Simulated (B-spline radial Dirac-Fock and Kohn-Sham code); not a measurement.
# Electron momentum distribution of Lr⁸⁺: Compton profiles

System: Lr⁸⁺, configuration 1s2 2s2 2p6 3s2 3p6 3d10 4s2 4p6 4d10 4f14 5s2 5p6 5d10 5f9 6s2 6p6.

Input of the calculation (task.json; shells as n, l, electrons):

```json
{"items": [{
  "Z": 103,
  "q": 8,
  "cfg": [[1, 0, 2], [2, 0, 2], [2, 1, 6], [3, 0, 2], [3, 1, 6], [3, 2, 10], [4, 0, 2], [4, 1, 6], [4, 2, 10], [4, 3, 14], [5, 0, 2], [5, 1, 6], [5, 2, 10], [5, 3, 9], [6, 0, 2], [6, 1, 6]],
  "A": 266,
  "rrms": 5.9465,
  "do": ["scatter"],
  "s": [0.0, 0.05, 0.1, 0.15, 0.2, 0.25, 0.3, 0.35, 0.4, 0.45, 0.5, 0.6, 0.7, 0.8, 0.9, 1.0, 1.1, 1.2, 1.4, 1.6, 1.8, 2.0, 2.5, 3.0, 3.5, 4.0, 5.0, 6.0],
  "pz": [0, 0.1, 0.2, 0.3, 0.4, 0.5, 0.6, 0.8, 1.0, 1.2, 1.4, 1.6, 1.8, 2.0, 2.5, 3.0, 4.0, 5.0, 7.0, 10.0, 15.0, 20.0, 30.0, 40.0, 60.0, 100.0],
  "hv_scatter": [2000, 5000, 8047.8, 10000, 17479.3, 50000, 200000, 1000000]
}]}
```

Run with: `python xray_run.py task.json out`

The computed values come from an atomic code on a B-spline grid: the impulse approximation on configuration-average Dirac-Fock orbitals. pz is in atomic units of momentum; subshell profiles are per electron, for a selection of subshells; open shells are spread over both j values by their weights.

| pz | J total | J 1s1/2 | J 4d3/2 | J 6p3/2 |
| --- | --- | --- | --- | --- |
| 1 | 7.205 | 0.00613 | 0.0491 | 0.235 |
| 1.2 | 6.849 | 0.00613 | 0.0491 | 0.195 |
| 1.4 | 6.482 | 0.00613 | 0.0491 | 0.151 |
| 1.6 | 6.133 | 0.00613 | 0.0491 | 0.111 |
| 1.8 | 5.820 | 0.00613 | 0.0491 | 0.0778 |
| 2 | 5.547 | 0.00613 | 0.0491 | 0.0532 |
| 2.5 | 4.995 | 0.00613 | 0.0490 | 0.0252 |
| 3 | 4.502 | 0.00612 | 0.0488 | 0.0217 |
| 4 | 3.491 | 0.00611 | 0.0479 | 0.0171 |
| 5 | 2.680 | 0.00610 | 0.0457 | 0.00748 |
| 7 | 1.868 | 0.00607 | 0.0368 | 0.00245 |
| 10 | 1.250 | 0.00601 | 0.0186 | 0.00142 |
| 15 | 0.6438 | 0.00587 | 0.00360 | 0.000276 |
| 20 | 0.3736 | 0.00568 | 0.00211 | 0.000211 |
| 30 | 0.1546 | 0.00518 | 0.00142 | 2.81e-05 |
| 40 | 0.07629 | 0.00458 | 0.000525 | 1.93e-05 |
| 60 | 0.02570 | 0.00336 | 5.95e-05 | 9.18e-06 |
| 100 | 0.006501 | 0.00161 | 1.85e-06 | < 1e-6 |

**Question.** What is the peak value J(0), and which subshell contributes most to it?

**Answer.** J(0) = 8.060. The 6p3/2 subshell gives the largest part, 15 %.

Mean momentum ⟨p⟩ by subshell (a.u.): 1s1/2 142, 2s1/2 50.0, 2p1/2 64.2, 2p3/2 47.3, 3s1/2 24.1, 3p1/2 28.6, 3p3/2 23.6, 3d3/2 28.3, 3d5/2 27.0, 4s1/2 13.0, 4p1/2 14.7, 4p3/2 12.6, 4d3/2 14.3, 4d5/2 13.7, 4f5/2 15.2, 4f7/2 15.0, 5s1/2 6.84, 5p1/2 7.40, 5p3/2 6.43, 5d3/2 6.70, 5d5/2 6.44, 5f5/2 5.97, 5f7/2 5.85, 6s1/2 3.25, 6p1/2 3.40, 6p3/2 2.92.
